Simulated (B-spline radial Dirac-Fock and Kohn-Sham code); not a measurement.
Magnetic form factor of the 4d shell of Es⁵⁹⁺

System: Es⁵⁹⁺, configuration [Kr] 4d4.

Method: Dirac-Fock densities. Computed with a radial atomic solver. ⟨j_K⟩ is the integral of the 4d radial density with the spherical Bessel function j_K(4πsr), s = sin θ/λ.

```
s (Å⁻¹)    ⟨j0⟩    ⟨j2⟩    ⟨j4⟩
      0  1.0000  0.0000  0.0000
   0.05  0.9984  0.0006  0.0000
    0.1  0.9935  0.0026  0.0000
   0.15  0.9855  0.0058  0.0000
    0.2  0.9743  0.0102  0.0000
   0.25  0.9601  0.0159  0.0001
    0.3  0.9429  0.0226  0.0002
   0.35  0.9230  0.0303  0.0003
    0.4  0.9005  0.0390  0.0006
   0.45  0.8756  0.0485  0.0009
    0.5  0.8484  0.0588  0.0013
    0.6  0.7883  0.0809  0.0027
    0.7  0.7220  0.1045  0.0048
    0.8  0.6515  0.1285  0.0078
    0.9  0.5788  0.1518  0.0118
      1  0.5057  0.1735  0.0168
    1.1  0.4340  0.1928  0.0230
    1.2  0.3652  0.2090  0.0303
    1.4  0.2418  0.2304  0.0474
    1.6  0.1425  0.2357  0.0667
```

Radial moments of the shell: ⟨r²⟩ = 0.08827, ⟨r⁴⟩ = 0.01135, ⟨r⁶⟩ = 0.001903 in powers of bohr.
